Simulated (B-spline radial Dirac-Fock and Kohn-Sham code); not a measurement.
# Scattering functions of Tl⁺

System: Tl⁺, [Xe] 4f14 5d10 6s2, inside a Watson sphere of charge -1 and radius 1.8 Å (a model of the Madelung potential; inside it an electron's potential energy is raised by 8.0 eV).

Model: configuration-average Dirac-Fock orbitals. Program: a radial B-spline solver. f₀ is the Fourier transform of the spherical electron density, S the Waller-Hartree incoherent function, and s = sin θ/λ.

```tsv
s (Å⁻¹)	f₀	S
0	80.000	0.000
0.05	79.045	1.181
0.1	76.468	3.838
0.15	72.897	6.661
0.2	68.911	9.248
0.25	64.882	11.702
0.3	61.011	14.102
0.35	57.393	16.441
0.4	54.064	18.702
0.45	51.026	20.886
0.5	48.261	22.994
0.6	43.433	26.954
0.7	39.334	30.469
0.8	35.756	33.491
0.9	32.563	36.094
1	29.689	38.400
1.1	27.110	40.508
1.2	24.824	42.471
1.4	21.108	46.071
1.6	18.423	49.320
1.8	16.523	52.273
2	15.130	54.929
2.5	12.545	60.202
3	10.266	63.843
3.5	8.285	66.475
4	6.804	68.514
5	5.173	71.513
6	4.375	73.586
```

f₀ starts at the number of electrons, 80, and has fallen to half at s ≈ 0.68 Å⁻¹. The sum of ⟨r²⟩ over the electrons is 53.35 bohr².

Values without a named source are computed, but for edge energies of neutral atoms, which are taken from tables.
